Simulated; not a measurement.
PBE exchange is replaced step by step with exact exchange (0 % is PBE, 25 % PBE0; no dispersion term), basis def2-SVP. System: Cr tetrapyrazinoporphyrazine (C24H8CrN16). Total charge 0; quintet. Geometry: r2SCAN-D4/def2-SVP.

Geometry of the quintet:

Cartesian coordinates in Å:
```
C 4.670 3.981 -1.970
C 5.526 2.998 -1.418
N 5.081 1.883 -0.839
C 3.751 1.785 -0.831
C 2.898 2.764 -1.383
N 3.340 3.881 -1.961
C 1.528 2.297 -1.178
N 0.456 2.962 -1.566
C -0.782 2.545 -1.384
N -1.201 1.376 -0.779
C -2.580 1.311 -0.790
N -3.349 0.352 -0.309
C -2.895 -0.735 0.283
N -1.580 -1.085 0.519
C -1.528 -2.303 1.169
N -0.456 -2.963 1.564
C 0.782 -2.543 1.387
N 1.201 -1.377 0.777
C 2.580 -1.310 0.793
N 3.349 -0.355 0.305
C 2.895 0.730 -0.294
N 1.580 1.081 -0.526
C 3.088 -2.508 1.458
N 4.345 -2.876 1.708
C 4.437 -4.045 2.341
C 3.311 -4.819 2.712
N 2.055 -4.447 2.462
C 1.965 -3.278 1.829
C -2.897 -2.774 1.364
N -3.339 -3.893 1.938
C -4.669 -3.998 1.938
C -5.525 -3.017 1.383
N -5.079 -1.898 0.810
C -3.750 -1.796 0.811
C -3.088 2.516 -1.441
N -4.346 2.890 -1.680
C -4.439 4.066 -2.303
C -3.313 4.840 -2.671
N -2.056 4.463 -2.432
C -1.966 3.287 -1.812
H 5.100 4.878 -2.432
H 6.613 3.141 -1.458
H 5.445 -4.407 2.578
H 3.456 -5.774 3.231
H -5.099 -4.897 2.396
H -6.611 -3.164 1.415
H -5.447 4.433 -2.530
H -3.459 5.802 -3.179
Cr 0.000 -0.002 -0.003
```

Single mean-field runs in def2-SVP are fitted with def2-universal-jkfit.

HOMO and LUMO are taken over both spins.

| exact exchange (%) | HOMO (eV) | LUMO (eV) | gap (eV) | ⟨S²⟩ |
| --- | --- | --- | --- | --- |
| 0 | -5.73 | -4.38 | 1.36 | 6.028 |
| 5 | -5.83 | -4.26 | 1.57 | 6.029 |
| 10 | -5.92 | -4.14 | 1.78 | 6.030 |
| 15 | -6.01 | -4.03 | 1.98 | 6.031 |
| 25 | -6.18 | -3.82 | 2.36 | 6.031 |
| 35 | -6.35 | -3.62 | 2.74 | 6.031 |
| 50 | -6.59 | -3.31 | 3.28 | 6.031 |

Run times: 7 timed runs behind this (inputs of 49 atoms) needed 9.6 to 39 s of wall time each (median 13 s), on one NVIDIA H100 GPU, with 2 threads of AMD EPYC 7R13. Launch command: `dft run in.yaml --threads 2 --pin off --events-out ev --progress --plain --max-ram 31744MiB --backend cuda --devices 0, --max-vram 18GiB`. The hosts and some GPUs were shared with other jobs. The program was a development build.
